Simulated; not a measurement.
Reactions of CH₄FNOSi (`OC1(F)N[SiH2]1`).

Calculated with an electronic-structure code (gas phase, PBE0-D4/def2-TZVP geometries, no zero-point term in ΔE). CBS: MP2 limit from def2 TZ/QZ plus the TZ coupled-cluster correction, frozen cores. This one scheme is used for every species, atoms too. DFT in def2-TZVPP. No spin–orbit coupling; open shells (•) take unrestricted orbitals. Spin–orbit coupling would lower the free atoms: a little for C, F, O, Si. One conformer a species, not always the lowest.

| reaction | B2PLYP (kcal/mol) | ωB97X-V (kcal/mol) |
| --- | --- | --- |
| `OC1(F)N[SiH2]1` → `NC(=O)[SiH2]F` | -73.6 | -68.8 |
| `OC1(F)N[SiH2]1` → C• + F• + 4 H• + N• + O• + Si• | 752.6 | 769.0 |
| `OC1(F)N[SiH2]1` → `F[SiH]1NCO1` | -93.2 | -90.9 |
| `OC1(F)N[SiH2]1` + NH₃ → `NC1(O)N[SiH2]1` + H–F | -0.1 | 0.3 |
| `OC1(F)N[SiH2]1` + H₂ → `FC1N[SiH2]1` + H₂O | -15.8 | -13.9 |
| `OC1(F)N[SiH2]1` + H₂ → `OC1N[SiH2]1` + H–F | -12.9 | -10.7 |
| `OC1(F)N[SiH2]1` → `O/C(F)=N/[SiH3]` | -35.2 | -32.3 |
| `OC1(F)N[SiH2]1` + H–F → `FC1(F)N[SiH2]1` + H₂O | -0.6 | -0.9 |
| `OC1(F)N[SiH2]1` → `N=C(F)O[SiH3]` | -38.3 | -35.5 |
| `OC1(F)N[SiH2]1` → `N[Si]1(F)CO1` | -87.1 | -83.1 |

**Question.** Give the CCSD(T)/CBS values in the same order. (Estimate.)

**Answer.** The program gave: -70.8, 762.7, -94.6, -2.9, -16.4, -14.9, -32.0, 0.6, -35.8, -88.2 kcal/mol.

Largest T1 diagnostic: 0.015, for `NC(=O)[SiH2]F`.

Wall times of runs on species here (2 to 11 atoms): PBE0-D4/def2-TZVPP single point (14 runs), 0.05 to 7.5 s each; PBE0-D4/def2-TZVP vibrational analysis (14 runs), 0.15 s to 4.8 min each. They ran on 2 to 4 threads of various AMD EPYC, Arm Neoverse and Intel Xeon processors (where recorded). Some hosts were shared, so the times are rough. The program was a development build.
